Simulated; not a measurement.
The numbers below are computed, except where a source is named.
Cn C, 13 electrons, occupied as [Ne] 3s2 3p1 (not the ground configuration). Level of theory: Dirac Kohn-Sham, PBE, spin-unpolarised, spherical densities, point nucleus; open shells fill j = l - 1/2 first (a radial shooting solver on a logarithmic mesh with Libxc functionals).

Normalised radial functions P(r) = r R(r) (large component), r in bohr:

r,1s1/2,2p3/2
0.00117,5.1577,0.0569
0.001298,5.3984,0.0683
0.001452,5.6603,0.0831
0.001611,5.9042,0.0996
0.001787,6.1467,0.1192
0.001999,6.4036,0.1446
0.002218,6.6353,0.1727
0.002461,6.8571,0.2061
0.002753,7.0808,0.2488
0.003055,7.2701,0.2959
0.003389,7.4373,0.3513
0.003791,7.5870,0.4216
0.004207,7.6924,0.4983
0.004668,7.7601,0.5875
0.005221,7.7847,0.6993
0.005793,7.7572,0.8195
0.006428,7.6763,0.9571
0.00719,7.5250,1.1265
0.007978,7.3216,1.3049
0.008852,7.0560,1.5045
0.009901,6.7006,1.7437
0.01099,6.3088,1.9877
0.01219,5.8624,2.2516
0.01363,5.3292,2.5548
0.01513,4.7959,2.8495
0.01679,4.2388,3.1505
0.01878,3.6284,3.4727
0.02083,3.0686,3.7590
0.02312,2.5315,4.0207
0.02586,1.9951,4.2594
0.02869,1.5490,4.4257
0.03184,1.1623,4.5239
0.03561,0.8176,4.5393
0.03951,0.5644,4.4594
0.04384,0.3717,4.2843
0.04904,0.2236,3.9911
0.05441,0.1313,3.6315
0.06038,0.0723,3.2048
0.06753,0.0351,2.6967
0.07494,0.0165,2.2090
0.08315,0.0071,1.7352
0.093,0.0026,1.2698
0.1032,0.0009,0.9003
0.1145,0.0003,0.6025
0.1281,0.0001,0.3638
0.1421,0.0000,0.2114
0.1577,0.0000,0.1135
0.1764,0.0000,0.0526
0.1957,0.0000,0.0232
0.2172,0.0000,0.0092
0.2429,0.0000,0.0030
0.2695,0.0000,0.0009
0.2991,0.0000,0.0002
0.3345,0.0000,0.0000
0.3712,0.0000,0.0000

1s1/2: eigenvalue -204343 eV, 0 radial nodes, <r> = 0.00971 bohr, 90 % of the charge inside 0.0186 bohr. 2p3/2: eigenvalue -37814 eV, 0 radial nodes, <r> = 0.0439 bohr, 90 % of the charge inside 0.0714 bohr.

The run behind this took 0.05 s (wall time) on one thread (processor not recorded).
